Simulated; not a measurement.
Z-matrix (Å, degrees):
```
C
B 1 1.558
S 1 1.809 2 111.5
H 1 1.096 2 108.3 3 -122.5
H 1 1.096 2 108.3 3 122.5
Cl 2 1.746 1 118.7 3 179.9
H 2 1.192 1 124.4 3 -0.1
H 3 1.343 1 97.5 2 180.0
```

The species carries charge 0 and has multiplicity 1.

List the CAM-B3LYP/def2-TZVPP orbital energies in eV (the Gaussian-basis code of the program). (Best estimate.)

The calculation gave: Occupied: -2764.73, -2419.86, -279.53, -259.53, -217.87, -198.56, -198.47, -198.41, -187.31, -162.48, -162.38, -162.22, -25.42, -23.72, -19.98, -15.89, -14.26, -14.09, -12.81, -12.01, -11.41, -10.85, -10.16, -8.34. Lowest empty: -0.45, 1.29, 2.01, 2.52, 2.97, 3.22, 3.83, 4.23.
